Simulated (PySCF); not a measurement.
C₂H₇BOS. Atoms are numbered in the order given.

```xyz
12

B     -0.8022     0.4005     0.0000
H     -1.9253     0.8495     0.0000
O      0.2902     1.1937     0.0000
C      0.2204     2.6056     0.0000
H     -0.8230     2.9627     0.0000
H      0.7332     2.9969    -0.8933
H      0.7332     2.9969     0.8933
S     -0.6324    -1.3925     0.0000
C      1.1869    -1.6157     0.0000
H      1.6320    -1.1607     0.8948
H      1.3828    -2.6960     0.0000
H      1.6320    -1.1607    -0.8948
```

Geometry optimised at B3LYP-D3(BJ)/def2-SVP. This is a generated structure with no PubChem entry under its InChIKey; it may be hypothetical. The values are those of a single conformer.

Level of theory: PBE/def2-TZVP (PySCF).

ESP charges are fitted to the potential on shells at 1.4 to 2.0 van der Waals radii. Atomic charges (e):

```tsv
atom	ESP fit	IAO	meta-Löwdin
B1	0.20	0.04	0.02
H2	-0.07	0.00	?
O3	-0.07	-0.34	?
C4	-0.46	-0.21	-0.13
H5	0.16	0.14	?
H6	0.17	0.15	?
H7	0.17	0.15	?
S8	-0.19	0.10	0.07
C9	-0.34	-0.51	?
H10	0.12	0.16	0.13
H11	0.18	0.17	0.14
H12	0.12	0.16	0.13
```

Q: Fill in the missing entries. (Estimate from the structure and the level; the computed values follow.)

A: 
- H2, meta-Löwdin: 0.00
- O3, meta-Löwdin: -0.32
- H5, meta-Löwdin: 0.11
- H6, meta-Löwdin: 0.12
- H7, meta-Löwdin: 0.12
- C9, meta-Löwdin: -0.40

Computed Mayer and Wiberg (Löwdin basis) orders of the bonds:
```
bond    Mayer  Wiberg
------  -----  ------
B1–H2    0.97    0.90
B1–O3    1.30    1.92
O3–C4    0.94    1.41
C4–H5    0.96    0.92
C4–H6    0.96    0.94
C4–H7    0.96    0.94
B1–S8    1.35    1.90
S8–C9    1.01    1.37
C9–H10   0.96    0.93
C9–H11   0.95    0.94
C9–H12   0.96    0.93
```
